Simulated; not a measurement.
A set of 12 reactions (ligand exchange), with CCSD(T)/CBS values in kJ/mol:

| reaction | ΔE |
| --- | --- |
| `C=C[CH2][GeH3]` + `S[SiH2]Cl` → `Cl[SiH2][S][GeH3]` + `C=CC` | -61.0 |
| `C[SiH](F)[GeH3]` + `[SiH3]S` → `[SiH3][S][GeH3]` + `C[SiH2]F` | -42.4 |
| `[CH3][GeH2][BH][AlH2]` + H₂S → `[CH3][GeH2][SH]` + `[BH2][AlH2]` | -43.5 |
| `[CH3][InH][PH2]` + H₂Se → `P[SeH]` + `[CH3][InH2]` | 47.3 |
| `[OH][GeH2][SH]` + `N[SiH](O)O` → `[OH][GeH2][NH][SiH](O)O` + H₂S | 14.1 |
| `C=N[C](=C)[GeH3]` + CH₃SH → `C[S][GeH3]` + `C=CN=C` | -59.6 |
| `C=N/C(F)=C/[SiH3]` + `N[SiH3]` → `[SiH3]N[SiH3]` + `C=NC(=C)F` | -50.6 |
| `C=N[SiH2][TeH]` + HCl → `C=N[SiH2]Cl` + H₂Te | -36.4 |
| `[CH3][GeH]([SiH3])[SH]` + `N[AsH2]` → `N[AsH][SiH3]` + `[CH3][GeH2][SH]` | -6.3 |
| `[CH3][Ga]([NH2])[SH]` + HCl → `[CH3][Ga]([NH2])[Cl]` + H₂S | -36.6 |
| `C=N[C](=C)[GeH3]` + `C=C(N)O` → `C=C(N)[O][GeH3]` + `C=CN=C` | -38.3 |
| `C=[C]([SiH3])[GeH3]` + `O=CO` → `O=C[O][GeH3]` + `C=C[SiH3]` | -38.7 |

Program: an electronic-structure code. Geometries: PBE0-D4/def2-TZVP. ΔE: electronic, gas phase. CCSD(T)/CBS is the MP2 limit (def2-TZVPP, def2-QZVPP) plus CCSD(T) − MP2 in def2-TZVPP, frozen cores. This one scheme is used for every species. Functionals use def2-TZVPP. B3LYP here is the variant with VWN-RPA as its local correlation; programs differ in this. Elements past krypton have def2 core potentials. For As, Ga, Ge, In, Se, Te outer-core shells are correlated without core-valence functions, which leaves a few kJ/mol of doubt a bond. Scalar relativity is left out up to krypton. Each species was taken in one conformer, which may not be the lowest.

Give the mean, mean absolute and largest difference (level minus CCSD(T)/CBS, kJ/mol) for: PBE-D4, r2SCAN-D4, B3LYP-D4, B2PLYP, PBE, B3LYP, HF/def2-TZVPP, CCSD/def2-TZVPP, CCSD(T)/def2-TZVPP, HF/def2-QZVPP, MP2/def2-QZVPP, SCS-MP2/def2-QZVPP, HF/CBS(def2), CCSD/CBS(def2). (An estimate is asked.)

The program gave:
```csv
level,mean,mean absolute,largest
PBE-D4,3.4,5.1,10.2
r2SCAN-D4,-0.8,3.3,-6.7
B3LYP-D4,-2.4,3.7,-6.7
B2PLYP,-3.1,4.2,-8.0
PBE,3.0,5.0,15.1
B3LYP,-3.0,6.1,12.0
HF/def2-TZVPP,-12.0,13.5,-21.8
CCSD/def2-TZVPP,-1.8,2.4,-6.6
CCSD(T)/def2-TZVPP,-0.7,1.6,-4.4
HF/def2-QZVPP,-12.5,14.1,-22.7
MP2/def2-QZVPP,-1.0,2.2,-8.3
SCS-MP2/def2-QZVPP,-3.6,3.7,-8.9
HF/CBS(def2),-12.6,14.2,-22.8
CCSD/CBS(def2),-1.1,1.4,-3.0
```

The largest T1 diagnostic in the set is 0.016, for `O=CO` (customary mark 0.02).

CCSD(T)/CBS is a level of theory with its own doubt, and the functionals carry their triple-zeta basis error, so these figures describe this set and don't rank the functionals.

Wall-clock times of runs on species here (2 to 13 atoms): PBE-D4/def2-TZVPP single point (42 runs), 0.2 to 15 s each on 2 to 4 threads, plus one NVIDIA H100 GPU for one of the runs; r2SCAN-D4/def2-TZVPP single point (42 runs), 0.45 to 7.5 s each on 2 to 4 threads, plus one NVIDIA H100 GPU for one of the runs; MP2/def2-QZVPP single point (31 runs), 3.5 to 39 s each on 2 to 4 threads, plus one NVIDIA H100 GPU for 2 of the runs; PBE0-D4/def2-TZVP vibrational analysis (34 runs), 1.5 s to 3.1 min each on 2 to 4 threads, plus one NVIDIA H100 GPU for one of the runs. They ran on various AMD EPYC, Arm Neoverse and Intel Xeon processors (where recorded). Some hosts and some GPUs were shared, so the times are rough. The program was a development build.
